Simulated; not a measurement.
Reactions of H$_{5}$N$_{2}$OY (`[NH2][Y]([NH2])[OH]`).

Gas-phase electronic energies from the program, PBE0-D4/def2-TZVP geometries. CBS: MP2 limit from def2 TZ/QZ plus the TZ coupled-cluster correction, frozen cores. This one scheme is used for every species. Functionals use def2-TZVPP. B3LYP here is the variant with VWN-RPA as its local correlation; programs differ in this. def2 core potentials past Kr. For Y outer-core shells are correlated without core-valence functions, which leaves a few kJ/mol of doubt a bond. Each species was taken in one conformer, which may not be the lowest.

```csv
reaction,PBE-D4 (kJ/mol),B3LYP-D4 (kJ/mol),B97M-V (kJ/mol),ωB97M-V (kJ/mol),CCSD(T)/CBS(def2) (kJ/mol)
`[NH2][Y]([NH2])[OH]` + H₂O → `[NH2][Y]([OH])[OH]` + NH₃,-78,-82,-84,-82,-79
`[NH2][Y]([NH2])[OH]` + HCl → `[NH2][Y]([NH2])[Cl]` + H₂O,-65,-66,-71,-67,-69
`[NH2][Y]([NH2])[OH]` + NH₃ → `[NH2][Y]([NH2])[NH2]` + H₂O,77,82,84,82,79
`[NH2][Y]([NH2])[OH]` + H–F → `[NH2][Y]([OH])[F]` + NH₃,-141,-144,-149,-142,-135
`[NH2][Y]([NH2])[OH]` + CH₃OH → `C[O][Y]([NH2])[NH2]` + H₂O,-4,-3,-3,-1,-5
`[NH2][Y]([NH2])[OH]` + H–F → `[NH2][Y]([NH2])[F]` + H₂O,-66,-64,-67,-62,-58
`[NH2][Y]([NH2])[OH]` + CH₄ → `[CH3][Y]([NH2])[NH2]` + H₂O,198,209,207,204,201
```

Largest T1 diagnostic: 0.014, for `[NH2][Y]([OH])[F]`.

Wall-clock times of runs on species here (2 to 12 atoms): PBE-D4/def2-TZVPP single point (14 runs), 0.2 to 8.5 s each; PBE0-D4/def2-TZVP vibrational analysis (14 runs), 0.8 s to 7 min each. They ran on 2 to 4 threads of various AMD EPYC and Arm Neoverse processors (where recorded). Some hosts were shared, so the times are rough. The program was a development build.
